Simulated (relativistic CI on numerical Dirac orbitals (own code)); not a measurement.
One change at a time: Cn XII

Base calculation: Dirac-Coulomb-Breit CI, orbitals from a KLI potential per configuration, model QED (radiative potential, 1s self-energy scaled to tabulated hydrogen-like ionisation energies up to Z = 110 and extrapolated), unscaled Slater integrals.

Configurations in the expansion (outside the closed core [Xe] 4f14 5d10): 5f14 6s2 6p6 6d, 5f14 6s2 6p6 7s, 5f14 6s2 6p6 6f, 5f14 6s2 6p5 6d2, 5f14 6s2 6p6 7p, 5f14 6s2 6p6 6g, 5f14 6s2 6p6 7d, 5f14 6s2 6p6 5g, 5f14 6s2 6p6 8s, 5f13 6s2 6p6 6d2, 5f14 6s 6p6 6d2, 5f14 6s2 6p6 8p, 5f14 6s2 6p5 6d 7s. Double excitations out of closed p, d and f shells are left out; levels of such configurations are missing from the list, as are those of other unlisted configurations, and high levels can miss mixing partners.

Variants: (1) Breit term removed; (2) configuration mixing switched off. Shifts of the energy above 5f14 6s2 6p6 6d 2D_3/2, in cm⁻¹, for the lowest level and the first level of each name with at least 55 % of one term (blank where a level changes its place among those of its configuration and J or its character, or is not in the variant):

```tsv
Level	Base	Δ(1)	Δ(2)
5f14 6s2 6p6 6d 2D_3/2	0	0	0
5f14 6s2 6p6 6d 2D_5/2	41923	+741	+8
5f14 6s2 6p6 7s 2S_1/2	182109	-120	+7
5f14 6s2 6p6 7p 2P°_1/2	298117	-938	+7210
5f14 6s2 6p5 6d2 4D°_1/2	396016	+666	+159
5f14 6s2 6p6 7p 2P°_3/2	421799	+331	+2855
5f14 6s2 6p5 6d2 4G°_9/2	442379	+1334	+218
5f14 6s2 6p6 6f 2F°_5/2	455340	+1191	+24895
5f14 6s2 6p6 6f 2F°_7/2	469669	+1493	+16102
5f14 6s2 6p5 6d2 2P°_1/2	506136	+1964	+1426
5f14 6s2 6p5 6d2 2F°_5/2	534150	+1129	-13038
5f14 6s2 6p5 6d2 2P°_3/2	536514	+1976	+1334
5f14 6s2 6p5 6d 7s 4P°_1/2	576476	+436	-1100
5f14 6s2 6p5 6d 7s 4P°_3/2	589226	+544	-1443
5f14 6s2 6p6 7d 2D_3/2	591663	+635	-163
5f14 6s2 6p5 6d 7s 2P°_1/2	604444	+511	-4879
5f14 6s2 6p6 7d 2D_5/2	609323	+859	-158
5f14 6s2 6p5 6d 7s 4F°_9/2	627290	+1146	+262
5f14 6s2 6p6 5g 2G_9/2	638689	+1958	+66
5f14 6s2 6p6 5g 2G_7/2	639623	+1836	+102
5f14 6s2 6p6 8s 2S_1/2	647651	+458	-145
5f14 6s2 6p5 6d 7s 2F°_7/2	647744	+1095	-1783
```

At this charge transitions that keep the count of f electrons are usually good to a few per cent. Terms inside the open d or f shell come out 10 to 20 % too wide with unscaled integrals. Levels and lines within the n = 5 or 6 shells can be off by up to 10 % or somewhat more, and those that change n by about 2 %, since core polarisation is missing. Levels that differ in their count of f electrons can be misplaced by several ten thousand cm⁻¹, since the correlation energy of f electrons is missing or only estimated; rates across such gaps can be off by orders of magnitude.

Ionisation energy from one configuration of each of the two ions, the ground ones as tabulated or assumed: base 168.571 eV; Breit term removed 168.693 eV.

LS names give the leading component of a level, which can be under half, so a name can repeat, a term be missing and a line seem to break the LS rules.

Cost: 3 timed runs behind this took 2.3 to 2.6 s of wall time each, on one thread of Arm Neoverse N1. The hosts were shared, so the times are rough.
